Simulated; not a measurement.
Reactions of CH₆BClSi, SMILES `CB([SiH3])Cl`.

Program: an electronic-structure code. Geometries: PBE0-D4/def2-TZVP. ΔE: electronic, gas phase. CCSD(T)/CBS is the MP2 limit (def2-TZVPP, def2-QZVPP) plus CCSD(T) − MP2 in def2-TZVPP, frozen cores. This one scheme is used for every species. Functionals use def2-TZVPP. def2 core potentials past Kr. For Br, In, Sn outer-core shells are correlated without core-valence functions, which leaves a few kJ/mol of doubt a bond. Scalar relativity is left out up to krypton. One conformer a species, not always the lowest.

| reaction | HF/CBS(def2) (kJ/mol) | MP2/CBS(def2) (kJ/mol) | ωB97M-V (kJ/mol) | PBE0-D4 (kJ/mol) | CCSD(T)/CBS(def2) (kJ/mol) |
| --- | --- | --- | --- | --- | --- |
| `CB([SiH3])Cl` + `O[SiH2][SiH](S)Cl` → `O[SiH2][SiH]([SiH3])S` + `CB(Cl)Cl` | -7 | -15 | -14 | -21 | -15 |
| `CB([SiH3])Cl` + `OC(O)(O)F` → `OC(O)(F)O[SiH3]` + `CBCl` | -131 | -112 | -108 | -91 | -105 |
| `CB([SiH3])Cl` + HCl → `[SiH3]B(Cl)Cl` + CH₄ | -85 | -91 | -86 | -86 | -86 |
| `CB([SiH3])Cl` + HBr → `CB(Cl)Br` + SiH₄ | -106 | -112 | -102 | -95 | -101 |
| `CB([SiH3])Cl` + H₂O → `OB([SiH3])Cl` + CH₄ | -149 | -135 | -142 | -136 | -135 |
| `CB([SiH3])Cl` + `[CH3][Sn][OH]` → `C[O][Sn][CH3]` + `[SiH3]BCl` | 99 | 120 | 114 | 114 | 113 |
| `CB([SiH3])Cl` + `C#[C][InH2]` → `CB[SiH3]` + `C#[C][InH][Cl]` | -43 | -26 | -19 | -18 | -25 |
| `CB([SiH3])Cl` + `C[SiH](F)[SiH2]Cl` → `F[SiH]([SiH3])[SiH2]Cl` + `CB(C)Cl` | -20 | -19 | -20 | -25 | -20 |
| `CB([SiH3])Cl` + `CC[SiH2]O` → `CC[SiH2]O[SiH3]` + `CBCl` | -157 | -132 | -127 | -111 | -126 |
| `CB([SiH3])Cl` + `SCBCl` → `CB([SiH3])S` + `ClBCCl` | 28 | 15 | 16 | 11 | 14 |

Largest T1 diagnostic: 0.017, for `C[O][Sn][CH3]`.

Wall times of runs on species here (2 to 15 atoms): PBE0-D4/def2-TZVPP single point (29 runs), 0.2 to 6.5 s each on 2 to 4 threads, plus one NVIDIA H100 GPU for one of the runs; PBE0-D4/def2-TZVP vibrational analysis (24 runs), 0.8 s to 7.9 min each on 2 to 4 threads, plus one NVIDIA H100 GPU for one of the runs. They ran on various AMD EPYC, Arm Neoverse and Intel Xeon processors (where recorded). Some hosts and some GPUs were shared with other jobs. The program was a development build.
